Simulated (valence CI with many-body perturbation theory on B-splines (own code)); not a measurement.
## Forbidden lines of Ac50+

Computed by configuration interaction combined with many-body perturbation theory (CI+MBPT): three valence electrons over a frozen Dirac-Fock core [Kr], a basis of 7 s, 7 p, 8 d, 6 f, 4 g, 1 h functions for each j, with the one-electron correlation potential Σ1, the two-electron term Σ2, the three-electron term Σ3, Breit, model QED; selected CI, second order for the rest, scaled by the run's own slope (own B-spline code, finite nucleus).

No measured spectrum was set against this ion. As an estimate, large intervals hold to a few tenths of a per cent, small ones and those within an open d or f shell to about a per cent. The list stops below the first excitations out of the core.

Lines 1 to 50 of 51 in falling wavelength, among levels below 172.65 eV, chosen from the decays that carry over 1 % of a level's rate. Wavelengths and rates use the calculated energies. Electric multipoles are in the length gauge, E1 and E2 with the static RPA response of the core. Weak lines are less certain than strong ones. Lines between different terms over intervals too small for the method are left out, as are lines whose strength nearly cancels. The highest levels of a list are the least certain.

Levels are named by their leading jj configuration (3d3/2^4 stands for four electrons in 3d with j = 3/2), which in mixed levels can hold well under half, so a name can repeat and another be missing. Letters in brackets count levels of one name in rising energy.

| λ vac (nm) | Upper | Lower | Type | A (s⁻¹) | Branch % |
| --- | --- | --- | --- | --- | --- |
| 229.7 | (4d3/2^2 4d5/2) J=9/2 | (4d3/2^2 4d5/2) J=5/2 [a] | E2 | 2.09e-04 | 100.0 |
| 227.4 | (4d3/2^2 4d5/2) J=7/2 | (4d3/2^2 4d5/2) J=5/2 [a] | M1 | 9.10e+02 | 54.4 |
| 102.9 | (4d3/2^2 4d5/2) J=5/2 [b] | (4d3/2^2 4d5/2) J=7/2 | M1 | 1.00e+03 | 1.1 |
| 84.44 | (4d3/2^2 4d5/2) J=5/2 [b] | (4d3/2^2 4d5/2) J=3/2 | M1 | 3.67e+03 | 4.2 |
| 70.84 | (4d3/2^2 4d5/2) J=5/2 [b] | (4d3/2^2 4d5/2) J=5/2 [a] | M1 | 1.39e+03 | 1.6 |
| 33.70 | (4d5/2^3) J=3/2 | (4d3/2 4d5/2^2) J=3/2 [b] | M1 | 6.58e+04 | 2.9 |
| 33.64 | (4d3/2 4d5/2^2) J=3/2 [a] | (4d3/2^2 4d5/2) J=5/2 [b] | M1 | 5.19e+04 | 2.5 |
| 32.04 | (4d3/2 4d5/2^2) J=5/2 [a] | (4d3/2^2 4d5/2) J=5/2 [b] | M1 | 2.64e+05 | 22.3 |
| 29.56 | (4d5/2^3) J=5/2 | (4d3/2 4d5/2^2) J=3/2 [b] | M1 | 1.49e+05 | 5.7 |
| 28.37 | (4d3/2 4d5/2^2) J=5/2 [b] | (4d3/2^2 4d5/2) J=5/2 [b] | M1 | 3.34e+05 | 48.1 |
| 28.32 | (4d3/2 4d5/2^2) J=7/2 [b] | (4d3/2^2 4d5/2) J=5/2 [b] | M1 | 8.96e+04 | 16.4 |
| 28.09 | (4d3/2 4d5/2^2) J=7/2 [a] | (4d3/2^2 4d5/2) J=7/2 | M1 | 3.58e+05 | 19.0 |
| 27.75 | (4d5/2^3) J=9/2 | (4d3/2 4d5/2^2) J=11/2 | M1 | 7.87e+04 | 3.6 |
| 27.49 | (4d3/2^2 4d5/2) J=5/2 [a] | (4d3/2^3) J=3/2 | M1 | 1.08e+06 | 100.0 |
| 26.48 | (4d3/2 4d5/2^2) J=9/2 | (4d3/2^2 4d5/2) J=7/2 | M1 | 4.02e+05 | 36.4 |
| 26.45 | (4d3/2 4d5/2^2) J=9/2 | (4d3/2^2 4d5/2) J=9/2 | M1 | 7.02e+05 | 63.5 |
| 26.35 | (4d5/2^3) J=3/2 | (4d3/2 4d5/2^2) J=5/2 [b] | M1 | 7.48e+04 | 3.3 |
| 25.88 | (4d3/2^2 4d5/2) J=3/2 | (4d3/2^3) J=3/2 | M1 | 8.45e+05 | 99.9 |
| 25.45 | (4d3/2 4d5/2^2) J=3/2 [a] | (4d3/2^2 4d5/2) J=1/2 | M1 | 2.23e+05 | 10.5 |
| 25.04 | (4d5/2^3) J=9/2 | (4d3/2 4d5/2^2) J=9/2 | M1 | 8.55e+05 | 39.6 |
| 25.00 | (4d3/2 4d5/2^2) J=7/2 [a] | (4d3/2^2 4d5/2) J=5/2 [a] | M1 | 1.52e+06 | 80.7 |
| 24.66 | (4d3/2 4d5/2^2) J=1/2 | (4d3/2^2 4d5/2) J=1/2 | M1 | 1.32e+06 | 93.5 |
| 24.53 | (4d3/2^2 4d5/2) J=7/2 | (4d3/2^3) J=3/2 | E2 | 7.63e+02 | 45.6 |
| 24.43 | (4d3/2^2 4d5/2) J=1/2 | (4d3/2^3) J=3/2 | M1 | 3.15e+05 | 99.3 |
| 24.43 | (4d3/2 4d5/2^2) J=5/2 [a] | (4d3/2^2 4d5/2) J=7/2 | M1 | 4.47e+04 | 3.8 |
| 24.06 | (4d3/2 4d5/2^2) J=3/2 [a] | (4d3/2^2 4d5/2) J=3/2 | M1 | 1.28e+06 | 60.6 |
| 23.97 | (4d3/2 4d5/2^2) J=11/2 | (4d3/2^2 4d5/2) J=9/2 | M1 | 4.29e+05 | 99.8 |
| 23.81 | (4d5/2^3) J=3/2 | (4d3/2 4d5/2^2) J=5/2 [a] | M1 | 7.20e+05 | 32.0 |
| 23.79 | (4d5/2^3) J=5/2 | (4d3/2 4d5/2^2) J=7/2 [b] | M1 | 2.44e+05 | 9.4 |
| 23.75 | (4d5/2^3) J=9/2 | (4d3/2 4d5/2^2) J=7/2 [a] | M1 | 1.20e+06 | 55.8 |
| 23.75 | (4d5/2^3) J=5/2 | (4d3/2 4d5/2^2) J=5/2 [b] | M1 | 3.90e+05 | 15.0 |
| 23.69 | (4d5/2^3) J=3/2 | (4d3/2 4d5/2^2) J=1/2 | M1 | 5.49e+05 | 24.4 |
| 23.35 | (4d3/2 4d5/2^2) J=1/2 | (4d3/2^2 4d5/2) J=3/2 | M1 | 8.52e+04 | 6.0 |
| 23.23 | (4d3/2 4d5/2^2) J=5/2 [a] | (4d3/2^2 4d5/2) J=3/2 | M1 | 7.47e+05 | 63.2 |
| 23.00 | (4d5/2^3) J=3/2 | (4d3/2 4d5/2^2) J=3/2 [a] | M1 | 8.31e+05 | 37.0 |
| 22.97 | (4d3/2 4d5/2^2) J=3/2 [b] | (4d3/2^2 4d5/2) J=5/2 [b] | M1 | 6.79e+05 | 68.5 |
| 22.81 | (4d3/2 4d5/2^2) J=3/2 [a] | (4d3/2^2 4d5/2) J=5/2 [a] | M1 | 5.52e+05 | 26.2 |
| 22.24 | (4d3/2 4d5/2^2) J=5/2 [b] | (4d3/2^2 4d5/2) J=7/2 | M1 | 3.27e+05 | 47.1 |
| 22.21 | (4d3/2 4d5/2^2) J=7/2 [b] | (4d3/2^2 4d5/2) J=7/2 | M1 | 2.33e+05 | 42.6 |
| 22.18 | (4d3/2 4d5/2^2) J=7/2 [b] | (4d3/2^2 4d5/2) J=9/2 | M1 | 1.85e+05 | 33.7 |
| 22.06 | (4d3/2 4d5/2^2) J=5/2 [a] | (4d3/2^2 4d5/2) J=5/2 [a] | M1 | 1.23e+05 | 10.4 |
| 21.67 | (4d5/2^3) J=5/2 | (4d3/2 4d5/2^2) J=5/2 [a] | M1 | 6.61e+05 | 25.5 |
| 21.00 | (4d5/2^3) J=5/2 | (4d3/2 4d5/2^2) J=3/2 [a] | M1 | 7.44e+05 | 28.8 |
| 20.26 | (4d3/2 4d5/2^2) J=5/2 [b] | (4d3/2^2 4d5/2) J=5/2 [a] | M1 | 2.81e+04 | 4.1 |
| 20.23 | (4d3/2 4d5/2^2) J=7/2 [b] | (4d3/2^2 4d5/2) J=5/2 [a] | M1 | 3.45e+04 | 6.3 |
| 19.81 | (4d3/2^2 4d5/2) J=5/2 [b] | (4d3/2^3) J=3/2 | M1 | 8.03e+04 | 91.7 |
| 19.81 | (4d3/2^2 4d5/2) J=5/2 [b] | (4d3/2^3) J=3/2 | E2 | 1.16e+03 | 1.3 |
| 19.43 | (4d5/2^3) J=5/2 | (4d3/2 4d5/2^2) J=7/2 [a] | M1 | 3.90e+05 | 15.1 |
| 18.84 | (4d3/2 4d5/2^2) J=3/2 [b] | (4d3/2^2 4d5/2) J=1/2 | M1 | 1.51e+04 | 1.5 |
| 18.06 | (4d3/2 4d5/2^2) J=3/2 [b] | (4d3/2^2 4d5/2) J=3/2 | M1 | 9.94e+04 | 10.0 |

Timing: the run behind this took 32 s on one thread of Intel Xeon at 2.3 GHz. The host was shared, so the time is rough.
